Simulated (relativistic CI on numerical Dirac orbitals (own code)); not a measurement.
**Electric-dipole lines of Th22+**

Method of calculation: Dirac-Coulomb-Breit CI, separate exchange-only KLI orbitals for each configuration, model QED, unscaled Slater integrals (own radial code, finite nucleus).

CI space (outside the closed core [Kr] 4d10): 4f14.5s2.5p6, 4f14.5s2.5p5.5d, 4f14.5s.5p6.5d, 4f14.5s2.5p5.5f, 4f14.5s.5p6.5f, 4f14.5s2.5p5.5g, 4f14.5s2.5p5.6s, 4f14.5s.5p6.5g, 4f14.5s2.5p5.6p, 4f13.5s2.5p6.5d, 4f14.5s2.5p5.6d, 4f14.5s.5p6.6s, 4f14.5s.5p6.6p, 4f14.5s2.5p5.7s, 4f14.5s2.5p5.6f, 4f14.5s2.5p5.7p, 4f14.5p6.5d2, 4f14.5p5.5d3, 4f14.5p5.5d2.5f, 4f14.5p5.5d2.5g, 4f14.5p5.5d2.6s, 4f14.5p6.5f2, 4f14.5p5.5d.5f2, 4f14.5p5.5f3, 4f14.5p5.5f2.5g, 4f14.5p5.5f2.6s, 4f14.5p6.5g2, 4f14.5p5.5d.5g2, 4f14.5p5.5f.5g2, 4f14.5p5.5g3, 4f14.5p5.5g2.6s. Double excitations out of closed p, d and f shells are left out; levels of such configurations are missing from the list, as are those of other unlisted configurations, and high levels can miss mixing partners. These lack a partner that the ground configuration has and come out too high: 4f14.5s2.5p5.6p, 4f13.5s2.5p6.5d, 4f14.5s2.5p5.6d, 4f14.5s2.5p5.7s, 4f14.5s2.5p5.6f.

| λ vac (Å) | Lower | Upper | A (s⁻¹) | E lower (Ry) | E upper (Ry) |
| --- | --- | --- | --- | --- | --- |
| 77.220 | 4f14.5s2.5p6 1S_0 [1] | 4f14.5s2.5p5.5d 1P°_1 [13] | 1.74e+12 | 0.0000 | 11.8010 |
| 91.752 | 4f14.5s2.5p5.5d 3P°_1 [3] | 4f14.5s2.5p5.5f 3D_1 [24] | 6.40e+11 | 6.7986 | 16.7304 |
| 94.498 | 4f14.5s2.5p5.5d 3D°_2 [5] | 4f14.5s.5p6.5d 1D_2 [22] | 3.83e+11 | 6.9932 | 16.6365 |
| 95.297 | 4f14.5s2.5p5.5d 3F°_4 [6] | 4f14.5s.5p6.5d 3D_3 [26] | 3.07e+11 | 7.4702 | 17.0326 |
| 96.063 | 4f14.5s2.5p5.5d 3F°_2 [10] | 4f14.5s2.5p5.5f 3G_3 [36] | 5.75e+11 | 10.9056 | 20.3918 |
| 96.130 | 4f14.5s2.5p5.5d 3D°_2 [5] | 4f14.5s2.5p5.5f 1F_3 [21] | 3.75e+11 | 6.9932 | 16.4728 |
| 96.442 | 4f14.5s2.5p5.5d 1D°_2 [7] | 4f14.5s.5p6.5d 3D_3 [26] | 3.88e+11 | 7.5838 | 17.0326 |
| 96.980 | 4f14.5s2.5p5.5d 3F°_3 [4] | 4f14.5s2.5p5.5f 3G_4 [19] | 5.58e+11 | 6.9360 | 16.3325 |
| 101.60 | 4f14.5s2.5p5.5d 3P°_2 [11] | 4f14.5s2.5p5.5f 3D_3 [38] | 5.95e+11 | 11.6412 | 20.6101 |
| 102.34 | 4f14.5s2.5p5.5d 3F°_4 [6] | 4f14.5s2.5p5.5f 3G_5 [20] | 5.28e+11 | 7.4702 | 16.3749 |
| 102.80 | 4f14.5s2.5p5.5d 3F°_3 [12] | 4f14.5s2.5p5.5f 3G_4 [37] | 5.29e+11 | 11.7347 | 20.5989 |
| 103.22 | 4f14.5s2.5p5.5d 3D°_3 [8] | 4f14.5s2.5p5.5f 3F_4 [23] | 4.85e+11 | 7.8166 | 16.6451 |
| 105.01 | 4f14.5s.5p6.5d 1D_2 [27] | 4f14.5s.5p6.5f 1F°_3 [85] | 7.40e+11 | 17.1897 | 25.8674 |
| 105.57 | 4f14.5s.5p6.5d 3D_3 [26] | 4f14.5s.5p6.5f 3F°_4 [84] | 5.62e+11 | 17.0326 | 25.6648 |
| 106.73 | 4f14.5s2.5p6 1S_0 [1] | 4f14.5s2.5p5.5d 3D°_1 [9] | 5.50e+11 | 0.0000 | 8.5379 |
| 121.49 | 4f14.5s2.5p5.5f 3G_4 [19] | 4f14.5s2.5p5.5g 3H°_5 [76] | 3.88e+11 | 16.3325 | 23.8331 |
| 121.56 | 4f14.5s2.5p5.5f 1F_3 [21] | 4f14.5s2.5p5.5g 1G°_4 [77] | 3.66e+11 | 16.4728 | 23.9693 |
| 123.21 | 4f14.5s2.5p5.5f 3G_5 [20] | 4f14.5s2.5p5.5g 3H°_6 [73] | 3.89e+11 | 16.3749 | 23.7709 |
| 123.51 | 4f14.5s2.5p5.5f 3G_4 [37] | 4f14.5s2.5p5.5g 3H°_5 [105] | 3.92e+11 | 20.5989 | 27.9772 |
| 124.05 | 4f14.5s2.5p5.5f 3F_4 [23] | 4f14.5s2.5p5.5g 3G°_5 [78] | 3.71e+11 | 16.6451 | 23.9911 |

Terms are leading LS components. Brackets give the number of a level in order of energy, since labels repeat. The list gives strong lines, with weight on those to low levels, without lines whose two gauges differ by over a factor of 2.5, among the lowest 248 of 5916 levels, so that lines to higher ones, which can be the strongest, are missing. Levels whose partners in the same complex of configurations lie outside the list can be far off, and so can their lines. Rates are taken at the computed energies, electric ones in the length gauge.

At this charge energies of transitions that change n are usually good to better than 1 %, and those within a shell (Δn = 0) to a few per cent.

LS names give the leading component of a level, which can be under half, so a name can repeat, a term be missing and a line seem to break the LS rules.

The run behind this needed 4.6 s on one thread of Intel Xeon 6975P-C (Granite Rapids). The host was shared, so the time is rough.
